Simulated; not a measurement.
Reactions of C3H9NSi (`CC1N[SiH]1C`).

Isolated molecules relaxed with PBE0-D4/def2-TZVP; ΔE leaves out vibrations. CCSD(T)/CBS adds triple-zeta CCSD(T) − MP2 to the extrapolated MP2 energy (def2 sets, frozen cores). DFT in def2-TZVPP. def2 core potentials past Kr. For Se, Sn outer-core shells are correlated without core-valence functions, which leaves a few kJ/mol of doubt a bond. Scalar relativity is left out up to krypton. Each species was taken in one conformer, which may not be the lowest.

| reaction | CCSD(T)/CBS(def2) (kcal/mol) |
| --- | --- |
| `C[C@H]1N[Si@H]1C` + `C[SiH2][SnH2][F]` → `C[C@@H]1N[Si@@H]1F` + `C[SiH2][SnH2][CH3]` | ? |
| `C[C@H]1N[Si@H]1C` → `C=C[SiH2]CN` | 9.6 |
| `C[C@H]1N[Si@H]1C` + `OC(F)[SiH3]` → `CC1N[SiH2]1` + `C[SiH2]C(O)F` | ? |
| `C[C@H]1N[Si@H]1C` + `NC(O)(F)F` → `COC(N)(F)F` + `CC1N[SiH2]1` | 22.5 |
| `C[C@H]1N[Si@H]1C` → `CC(C)[Si]N` | -10.0 |
| `C[C@H]1N[Si@H]1C` + `[CH3][Al]([OH])[OH]` → `C[O][Al]([CH3])[OH]` + `C[SiH]1CN1` | 17.8 |
| `C[C@H]1N[Si@H]1C` + `NC[SeH]` → `C[Se]CN` + `CC1N[SiH2]1` | 8.6 |
| `C[C@H]1N[Si@H]1C` + `O[SiH2]B(O)F` → `CO[SiH2]B(O)F` + `C[SiH]1CN1` | 14.1 |

(1) Fill in the missing values. (An estimate is asked.)

Largest T1 diagnostic: 0.013, for `O[SiH2]B(O)F`.

Answers

(1) Computed: `C[C@H]1N[Si@H]1C` + `C[SiH2][SnH2][F]` → `C[C@@H]1N[Si@@H]1F` + `C[SiH2][SnH2][CH3]`: -14.4 kcal/mol; `C[C@H]1N[Si@H]1C` + `OC(F)[SiH3]` → `CC1N[SiH2]1` + `C[SiH2]C(O)F`: +0.5 kcal/mol.

Wall-clock times of runs on species here: CCSD(T)/def2-TZVPP single point (18 runs), 4.1 s to 8 min each. They ran on 2 to 4 threads of various AMD EPYC, Arm Neoverse and Intel Xeon processors (where recorded), plus one NVIDIA H100 GPU for one of the runs. Some shared hosts and GPUs; development build.
